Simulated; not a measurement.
C6H10Cl2Si, SMILES `C=CC[Si](Cl)(Cl)CC=C`. Charge 0, multiplicity 1.

Z-matrix (Å, degrees):
```
C
C 1 1.490
Si 1 1.869 2 114.0
H 1 1.095 2 111.2 3 -121.7
H 1 1.097 2 110.9 3 119.1
C 2 1.327 1 124.9 3 114.7
H 2 1.088 1 116.0 3 -64.4
Cl 3 2.058 1 107.2 2 178.7
Cl 3 2.052 1 108.7 2 62.0
C 3 1.869 1 116.0 2 -61.2
H 6 1.083 2 121.3 1 -179.3
H 6 1.086 2 121.6 1 1.1
C 10 1.491 3 113.8 1 63.9
H 10 1.094 3 106.4 1 -173.3
H 10 1.096 3 106.4 1 -59.3
C 13 1.326 10 124.7 3 102.3
H 13 1.086 10 116.2 3 -75.6
H 16 1.083 13 121.2 10 -178.6
H 16 1.085 13 121.7 10 1.1
```

(1) Give the diagnostics of a CCSD(T)/def2-TZVPP run (frozen core). (An estimate is asked.)

## Answers

(1) The program gave: T1 = 0.0102, largest single amplitude 0.009, largest double 0.042, (T) share of the correlation energy 4.4 %, 8 CCSD cycles. The RHF solution is stable towards an unrestricted one. T1 lies under the customary mark of 0.02 for closed shells.
